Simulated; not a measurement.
A set of 12 reactions (group exchange), with CCSD(T)/CBS values in kJ/mol:

| reaction | ΔE |
| --- | --- |
| `[Cl][SnH2][Si](Cl)(Cl)Cl` + `FCSS` → `FC[S][SnH2][Cl]` + `S[Si](Cl)(Cl)Cl` | -127.1 |
| `CO[Si](N)(F)Cl` + SiH₄ → `CO[Si](N)(F)[SiH3]` + HCl | 118.5 |
| `[OH][Al]([F])[TeH]` + SiH₄ → `[OH][Al]([F])[SiH3]` + H₂Te | 104.8 |
| `O[SiH](O)C[SiH2]F` + `[F][SnH3]` → `F[SiH2][CH2][SnH2][F]` + `O[SiH2]O` | 17.1 |
| `CN[SiH](F)OC` + CH₄ → `CN[SiH](C)F` + CH₃OH | 115.8 |
| `C[Te][GeH3]` + CH₄ → `C[Te]C` + GeH₄ | 101.9 |
| `[OH][Al]([F])[SH]` + `C[SiH3]` → `[OH][Al]([F])[CH2][SiH3]` + H₂S | 91.3 |
| `C[Si](Cl)(Cl)I` + `c1ccccc1` → `C[Si](Cl)(Cl)c1ccccc1` + HI | 77.0 |
| `[SiH3][C]1=[CH][GeH2]1` + `[CH2]1[NH][GeH2]1` → `[SiH3][CH]1[NH][GeH2]1` + `[CH]1=[CH][GeH2]1` | 18.4 |
| `FC[N]1[CH2][AlH]1` + `C#C[SiH2]F` → `C#C[SiH](F)CF` + `[CH2]1[NH][AlH]1` | 1.9 |
| `[CH3][W](=[O])(=[O])[Cl]` + CH₄ → `[CH3][W]([CH3])(=[O])=[O]` + HCl | 152.6 |
| `[NH2][AlH][AlH2]` + `CC[SiH3]` → `C[CH]([SiH3])[AlH][AlH2]` + NH₃ | 96.4 |

Calculated with an electronic-structure code (gas phase, PBE0-D4/def2-TZVP geometries, no zero-point term in ΔE). CBS: MP2 limit from def2 TZ/QZ plus the TZ coupled-cluster correction, frozen cores. This one scheme is used for every species. DFT in def2-TZVPP. B3LYP here is the variant with VWN-RPA as its local correlation; programs differ in this. Elements past krypton have def2 core potentials. For Ge, I, Sn, Te, W outer-core shells are correlated without core-valence functions, which leaves a few kJ/mol of doubt a bond. Scalar relativity is left out up to krypton. One conformer a species, not always the lowest.

Question: Give the mean, mean absolute and largest difference (level minus CCSD(T)/CBS, kJ/mol) for: PBE0-D4, B3LYP-D4, B2PLYP, PBE, r2SCAN, MP2/def2-TZVPP, SCS-MP2/def2-TZVPP, CCSD/def2-TZVPP, CCSD(T)/def2-TZVPP, HF/def2-QZVPP, SCS-MP2/def2-QZVPP, HF/CBS(def2), MP2/CBS(def2), CCSD/CBS(def2). (Estimate.)

Answer: The calculation gave: 
```json
{"level": "PBE0-D4", "mean": "0.2", "mean absolute": "5.6", "largest": "12.9"}
{"level": "B3LYP-D4", "mean": "2.3", "mean absolute": "5.0", "largest": "11.2"}
{"level": "B2PLYP", "mean": "3.4", "mean absolute": "4.0", "largest": "9.4"}
{"level": "PBE", "mean": "-0.4", "mean absolute": "7.3", "largest": "19.3"}
{"level": "r2SCAN", "mean": "3.5", "mean absolute": "4.2", "largest": "12.2"}
{"level": "MP2/def2-TZVPP", "mean": "2.4", "mean absolute": "4.9", "largest": "11.9"}
{"level": "SCS-MP2/def2-TZVPP", "mean": "2.3", "mean absolute": "4.5", "largest": "9.3"}
{"level": "CCSD/def2-TZVPP", "mean": "-0.7", "mean absolute": "3.4", "largest": "-9.4"}
{"level": "CCSD(T)/def2-TZVPP", "mean": "-1.3", "mean absolute": "3.1", "largest": "-11.7"}
{"level": "HF/def2-QZVPP", "mean": "8.3", "mean absolute": "9.0", "largest": "21.5"}
{"level": "SCS-MP2/def2-QZVPP", "mean": "2.9", "mean absolute": "4.3", "largest": "10.5"}
{"level": "HF/CBS(def2)", "mean": "8.3", "mean absolute": "9.0", "largest": "21.6"}
{"level": "MP2/CBS(def2)", "mean": "3.7", "mean absolute": "5.8", "largest": "14.3"}
{"level": "CCSD/CBS(def2)", "mean": "0.6", "mean absolute": "1.2", "largest": "3.3"}
```

The largest T1 diagnostic in the set is 0.023, for `[CH3][W]([CH3])(=[O])=[O]` (customary mark 0.02).

CCSD(T)/CBS is a level of theory with its own doubt, and the functionals carry their triple-zeta basis error, so these figures describe this set and don't rank the functionals.

Wall times of runs on species here (2 to 18 atoms): PBE0-D4/def2-TZVPP single point (44 runs), 0.2 to 16 s each on 2 to 6 threads, plus one NVIDIA H100 GPU for 5 of the runs; B3LYP-D4/def2-TZVPP single point (44 runs), 0.25 to 19 s each on 2 to 6 threads, plus one NVIDIA H100 GPU for 5 of the runs; CCSD(T)/def2-QZVPP single point (11 runs), 0.95 s to 2.9 min each on 2 to 3 threads, plus one NVIDIA H100 GPU for 2 of the runs; PBE0-D4/def2-TZVP relaxation (44 runs), 0.6 s to 2.4 min each on 2 to 6 threads, plus one NVIDIA H100 GPU for 6 of the runs; CCSD(T)/def2-TZVPP single point (44 runs), 0.25 s to 16 min each on 2 to 6 threads, plus one NVIDIA H100 GPU for 6 of the runs; PBE0-D4/def2-TZVP vibrational analysis (32 runs), 1.5 s to 4.4 min each on 2 to 4 threads. They ran on various AMD EPYC, Arm Neoverse and Intel Xeon processors (where recorded). Some hosts and some GPUs were shared, and the program was a development build.
